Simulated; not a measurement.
Molecule: GeH₂ (charge 0, triplet). 
Structure (B3LYP-D3(BJ)/def2-TZVP minimum search):
```
Ge
H 1 1.5473
H 1 1.5473 2 119.66
```
Charge 0, spin multiplicity 3.

Property: vertical ionisation energy (to the doublet state of charge +1; each state is the SCF solution reached for its spin), in eV. Correlated levels leave the core frozen; radicals and triplets are spin-unrestricted; no spin-orbit term is included. The frozen core is the preceding noble-gas configuration, with the filled d and f shells of earlier blocks. No relativistic terms. CBS(X,Y): correlation extrapolated as X^-3; Hartree-Fock from the larger set. The bracket is a focal-point correction in the basis named.

```tsv
level	program	vertical ionisation energy (eV)
HF/aug-cc-pVQZ	unnamed code	(withheld)
SVWN5/def2-TZVPD	unnamed code	8.07
BHLYP/def2-TZVPD	unnamed code	(withheld)
wB97X-V/def2-TZVPD	unnamed code	7.81
MP2/aug-cc-pVQZ	unnamed code	7.92
SCS-MP2/def2-SVPD	unnamed code	(withheld)
CCSD/aug-cc-pVTZ	unnamed code	(withheld)
CCSD/def2-TZVPPD	unnamed code	7.91
CCSD/def2-QZVPPD	unnamed code	(withheld)
CCSD/CBS(aug-cc-pVTZ,aug-cc-pVQZ)	unnamed code	7.95
CCSD/CBS(def2-TZVPPD,def2-QZVPPD)	unnamed code	7.95
CCSD(T)/def2-QZVPPD	unnamed code	7.97
RI-MP2/CBS(aug-cc-pVTZ,aug-cc-pVQZ)+[CCSD(T)-MP2]/aug-cc-pVTZ	unnamed code	7.99
RI-MP2/CBS(def2-TZVPPD,def2-QZVPPD)+[CCSD(T)-MP2]/def2-QZVPPD	unnamed code	7.99
CCSD(T)/CBS(aug-cc-pVTZ,aug-cc-pVQZ)	unnamed code	7.99
```

Task: Fill in the missing entries.

Result: 
- HF/aug-cc-pVQZ, vertical ionisation energy (eV): 7.51
- BHLYP/def2-TZVPD, vertical ionisation energy (eV): 7.83
- SCS-MP2/def2-SVPD, vertical ionisation energy (eV): 7.73
- CCSD/aug-cc-pVTZ, vertical ionisation energy (eV): 7.93
- CCSD/def2-QZVPPD, vertical ionisation energy (eV): 7.94
